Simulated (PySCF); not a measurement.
Isomers of C3H7N. Gas-phase values, no solvent. One relaxed conformer stands for each flexible species; it need not be the lowest. Strings in code marks are SMILES.

Quantity: electronic energy of isomers of C3H7N relative to `C/C=C\N`, in eV.

A: `NC1CC1`
B: `C=NCC` (C–N–C–C torsion 122°)
C: `C/C=C/N`

Put the candidates in order of electronic energy of isomers of C3H7N relative to `C/C=C\N`, lowest first, for PBE0-D4/def2-TZVP (PySCF).

C (0.013 eV), B (0.321 eV), A (0.379 eV)
